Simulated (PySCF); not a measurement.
Input for PySCF:
```python
from pyscf import gto, scf

mol = gto.Mole()
mol.atom = '''
    C     0.881968   -0.690356   -0.065206
    C     2.334461   -0.222895   -0.008719
    C    -0.045219    0.451333   -0.217277
    H     0.630046   -1.249113    0.840933
    H     0.771878   -1.394276   -0.906128
    H     3.000275   -1.075943    0.092328
    Cl   -1.689305    0.260271    0.153349
    H     2.596858    0.314490   -0.916533
    H     2.487241    0.439355    0.839254
    H     0.204635    1.312395   -0.809565
'''
mol.basis = 'def2-svp'
mol.charge = 0
mol.spin = 1
mol.verbose = 4
mol.build()

mf = scf.UHF(mol)
mf.kernel()
```

Task: What does this run give for the Mulliken (on the basis functions themselves) charges in atom order, <S^2>, HOMO energy, nuclear repulsion energy, total energy, number of basis functions?

Result: 
```
Property                                                                                                                                                    Result
------------------------------------------------------------------  ----------------------------------------------------------------------------------------------
Mulliken (on the basis functions themselves) charges in atom order  C1 -0.05, C2 -0.06, C3 -0.02, H4 0.05, H5 0.05, H6 0.04, Cl7 -0.16, H8 0.03, H9 0.04, H10 0.08
<S^2>                                                                                                                                                        0.765
HOMO energy                                                                                                                                               -9.23 eV
nuclear repulsion energy                                                                                                                               150.5509 Eh
total energy                                                                                                                                          -576.3233 Eh
number of basis functions                                                                                                                                       90
```

These values belong to the state on which the SCF converged, which isn't shown to be the lowest.
